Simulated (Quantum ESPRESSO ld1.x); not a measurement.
ld1.x (Quantum ESPRESSO 7.5) input

```
 &input
    atom='Pa',
    iswitch=1,
    rel=1,
    lsd=1,
    dft='SLA-VWN',
    config='[Kr] 4d10 4f10 5s0 5p0',
    verbosity='high',
    prefix='ld1',
    max_out_wfc=37,
    file_charge='ld1.rho',
 /
```

Standard output:

```
     Program LD1 v.7.5 starts

     --------------------------- All-electron run ----------------------------

     scalar relativistic calculation

     atomic number is 91.00
     dft =SLA-VWN   lsd =1 sic =0 latt =0  beta=0.20 tr2=1.0E-14
     Exchange-correlation= SLA-VWN
                           (   1   2   0   0   0   0   0)
     mesh =2141 r(mesh) = 100.39782 a.u. xmin = -8.00 dx = 0.00800
     1 Ry =  13.60569312 eV, c = 137.03599908

     n l     nl                  e(Ry)          e(Ha)          e(eV)
     1 0     1S 1( 1.00)   -8392.550121439   -4196.275060719-114186.4614716
     2 0     2S 1( 1.00)   -1634.509935875    -817.254967937 -22238.6405940
     2 1     2P 1( 3.00)   -1377.435771999    -688.717886000 -18740.9684105
     3 0     3S 1( 1.00)    -475.698933307    -237.849466654  -6472.2137055
     3 1     3P 1( 3.00)    -404.068069171    -202.034034586  -5497.6261499
     4 0     4S 1( 1.00)    -180.270968237     -90.135484118  -2452.7114728
     4 1     4P 1( 3.00)    -156.066453104     -78.033226552  -2123.3922677
     3 2     3D 1( 5.00)    -341.294196709    -170.647098355  -4643.5441051
     4 2     4D 1( 5.00)    -131.847608425     -65.923804213  -1793.8780992
     4 3     4F 1( 7.00)    -106.872385317     -53.436192659  -1454.0728779
     5 0     5S 1( 0.00)     -91.490875475     -45.745437738  -1244.7967753
     5 1     5P 1( 0.00)     -81.949505791     -40.974752895  -1114.9798274
     1 0     1S 2( 1.00)   -8392.551182210   -4196.275591105-114186.4759042
     2 0     2S 2( 1.00)   -1634.485279218    -817.242639609 -22238.3051231
     2 1     2P 2( 3.00)   -1377.414157127    -688.707078563 -18740.6743251
     3 0     3S 2( 1.00)    -475.301780297    -237.650890148  -6466.8101635
     3 1     3P 2( 3.00)    -403.653056421    -201.826528210  -5491.9796138
     4 0     4S 2( 1.00)    -179.709557155     -89.854778577  -2445.0730859
     4 1     4P 2( 3.00)    -155.541269697     -77.770634848  -2116.2467835
     3 2     3D 2( 5.00)    -340.964758288    -170.482379144  -4639.0618670
     4 2     4D 2( 5.00)    -131.331205982     -65.665602991  -1786.8520861
     4 3     4F 2( 3.00)    -106.287364872     -53.143682436  -1446.1132693
     5 0     5S 2( 0.00)     -91.229602216     -45.614801108  -1241.2419715
     5 1     5P 2( 0.00)     -81.718353587     -40.859176793  -1111.8348414

     final scf error:  2.4E-15 reached in  27 iterations

     Etot =  -53111.638588 Ry,  -26555.819294 Ha, -722620.655884 eV
     Total magnetization:    4.00 Bohr mag.

     Ekin =   62433.546397 Ry,   31216.773199 Ha,  849451.672864 eV
     Encl = -129336.537620 Ry,  -64668.268810 Ha,-1759713.240444 eV
     Eh   =   14593.778500 Ry,    7296.889250 Ha,  198558.471780 eV
     Exc  =    -802.425866 Ry,    -401.212933 Ha,  -10917.560084 eV

     normalization and overlap integrals

     s(1S/1S) =  1.000000  <r> =   0.0139  <r2> =    0.0003  r(max) =   0.0083
     s(1S/2S) = -0.052726
     s(1S/3S) = -0.023103
     s(1S/4S) = -0.012025
     s(1S/5S) = -0.007036
     s(2S/2S) =  1.000000  <r> =   0.0582  <r2> =    0.0040  r(max) =   0.0491
     s(2S/3S) = -0.015193
     s(2S/4S) = -0.007512
     s(2S/5S) = -0.004336
     s(2P/2P) =  1.000000  <r> =   0.0541  <r2> =    0.0036  r(max) =   0.0418
     s(2P/3P) = -0.011488
     s(2P/4P) = -0.005464
     s(2P/5P) = -0.003174
     s(3S/3S) =  1.000000  <r> =   0.1500  <r2> =    0.0258  r(max) =   0.1388
     s(3S/4S) = -0.005582
     s(3S/5S) = -0.003078
     s(3P/3P) =  1.000000  <r> =   0.1539  <r2> =    0.0275  r(max) =   0.1410
     s(3P/4P) = -0.004638
     s(3P/5P) = -0.002568
     s(4S/4S) =  1.000000  <r> =   0.3185  <r2> =    0.1143  r(max) =   0.3064
     s(4S/5S) = -0.002303
     s(4P/4P) =  1.000000  <r> =   0.3394  <r2> =    0.1305  r(max) =   0.3240
     s(4P/5P) = -0.001981
     s(3D/3D) =  1.000000  <r> =   0.1397  <r2> =    0.0228  r(max) =   0.1155
     s(3D/4D) = -0.003458
     s(4D/4D) =  1.000000  <r> =   0.3461  <r2> =    0.1372  r(max) =   0.3240
     s(4F/4F) =  1.000000  <r> =   0.3301  <r2> =    0.1251  r(max) =   0.2761
     s(5S/5S) =  1.000000  <r> =   0.5915  <r2> =    0.3899  r(max) =   0.5905
     s(5P/5P) =  1.000000  <r> =   0.6327  <r2> =    0.4475  r(max) =   0.6345
     s(1S/1S) =  1.000000  <r> =   0.0139  <r2> =    0.0003  r(max) =   0.0083
     s(1S/2S) = -0.052727
     s(1S/3S) = -0.023116
     s(1S/4S) = -0.012009
     s(1S/5S) = -0.007019
     s(2S/2S) =  1.000000  <r> =   0.0582  <r2> =    0.0040  r(max) =   0.0491
     s(2S/3S) = -0.015202
     s(2S/4S) = -0.007502
     s(2S/5S) = -0.004326
     s(2P/2P) =  1.000000  <r> =   0.0541  <r2> =    0.0036  r(max) =   0.0418
     s(2P/3P) = -0.011495
     s(2P/4P) = -0.005454
     s(2P/5P) = -0.003166
     s(3S/3S) =  1.000000  <r> =   0.1499  <r2> =    0.0257  r(max) =   0.1388
     s(3S/4S) = -0.005579
     s(3S/5S) = -0.003073
     s(3P/3P) =  1.000000  <r> =   0.1538  <r2> =    0.0274  r(max) =   0.1410
     s(3P/4P) = -0.004634
     s(3P/5P) = -0.002564
     s(4S/4S) =  1.000000  <r> =   0.3187  <r2> =    0.1144  r(max) =   0.3064
     s(4S/5S) = -0.002295
     s(4P/4P) =  1.000000  <r> =   0.3397  <r2> =    0.1307  r(max) =   0.3240
     s(4P/5P) = -0.001974
     s(3D/3D) =  1.000000  <r> =   0.1396  <r2> =    0.0228  r(max) =   0.1155
     s(3D/4D) = -0.003453
     s(4D/4D) =  1.000000  <r> =   0.3466  <r2> =    0.1375  r(max) =   0.3240
     s(4F/4F) =  1.000000  <r> =   0.3308  <r2> =    0.1257  r(max) =   0.2761
     s(5S/5S) =  1.000000  <r> =   0.5926  <r2> =    0.3912  r(max) =   0.5905
     s(5P/5P) =  1.000000  <r> =   0.6339  <r2> =    0.4492  r(max) =   0.6345

     ------------------------ End of All-electron run ------------------------
```

Run on one thread of a shared host, so times are rough (Intel(R) Xeon(R) Processor @ 2.60GHz): 0.83 s of CPU time, 0.86 s wall, 27 iterations on 2141 mesh points.
